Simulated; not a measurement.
All-electron atom: In16+ in [Ar] 3d10 4s2 4p2.5 4d0.5 (fractional occupations, a model configuration). Calculated with a radial shooting solver on a logarithmic mesh with Libxc functionals: scalar-relativistic Kohn-Sham, PBE, spin-polarised, spherical densities, finite nucleus; open shells are filled with parallel spins first (spin-orbit coupling, left out, can overturn this in heavy ions); Fermi nuclear charge, rms radius 4.6156 fm.

Radial electron density D(r) = 4 pi r^2 rho(r):

| r (bohr) | D(r) (e/bohr) | spin D(r) |
|---|---|---|
| 0.002442 | 6.692 | -0.000143 |
| 0.002775 | 8.225 | -0.000151 |
| 0.003154 | 10.06 | -0.000146 |
| 0.003556 | 12.10 | -0.000117 |
| 0.004042 | 14.66 | -0.0000448 |
| 0.004593 | 17.63 | 0.000101 |
| 0.005179 | 20.83 | 0.000346 |
| 0.005886 | 24.68 | 0.000791 |
| 0.00669 | 28.97 | 0.00153 |
| 0.007543 | 33.35 | 0.00264 |
| 0.008573 | 38.31 | 0.00450 |
| 0.009666 | 43.09 | 0.00717 |
| 0.01099 | 48.15 | 0.0115 |
| 0.01249 | 52.91 | 0.0180 |
| 0.01408 | 56.83 | 0.0270 |
| 0.016 | 60.15 | 0.0408 |
| 0.01819 | 62.30 | 0.0605 |
| 0.0205 | 63.08 | 0.0862 |
| 0.0233 | 62.56 | 0.123 |
| 0.02649 | 60.84 | 0.172 |
| 0.02986 | 58.55 | 0.231 |
| 0.03394 | 56.07 | 0.307 |
| 0.03827 | 54.48 | 0.390 |
| 0.04349 | 54.41 | 0.485 |
| 0.04943 | 56.61 | 0.577 |
| 0.05574 | 60.81 | 0.646 |
| 0.06335 | 66.97 | 0.684 |
| 0.072 | 73.47 | 0.667 |
| 0.08118 | 78.21 | 0.591 |
| 0.09226 | 80.10 | 0.452 |
| 0.104 | 78.03 | 0.299 |
| 0.1182 | 72.04 | 0.170 |
| 0.1344 | 64.02 | 0.158 |
| 0.1515 | 57.26 | 0.315 |
| 0.1722 | 53.46 | 0.677 |
| 0.1957 | 54.34 | 1.16 |
| 0.2207 | 58.34 | 1.56 |
| 0.2508 | 62.84 | 1.71 |
| 0.285 | 63.80 | 1.44 |
| 0.3214 | 59.38 | 0.859 |
| 0.3653 | 49.36 | 0.207 |
| 0.4118 | 37.52 | -0.0151 |
| 0.4681 | 25.87 | 0.526 |
| 0.532 | 17.76 | 1.88 |
| 0.5998 | 13.69 | 3.48 |
| 0.6817 | 11.63 | 4.85 |
| 0.7748 | 9.983 | 5.23 |
| 0.8736 | 7.867 | 4.58 |
| 0.9929 | 5.169 | 3.21 |
| 1.128 | 2.770 | 1.81 |
| 1.272 | 1.260 | 0.860 |
| 1.446 | 0.4297 | 0.308 |
| 1.63 | 0.1229 | 0.0923 |
| 1.853 | 0.02431 | 0.0192 |
| 2.106 | 0.003485 | 0.00290 |
| 2.375 | 0.0004103 | 0.000358 |

D(r) has 3 maxima, at r = 0.0208, 0.0915, 0.274 bohr, and minima at 0.0411, 0.179 bohr, inside which lie 2.01, 11.15 electrons.

Timing: the calculation behind this took 0.16 s (wall time) on one thread (processor not recorded).
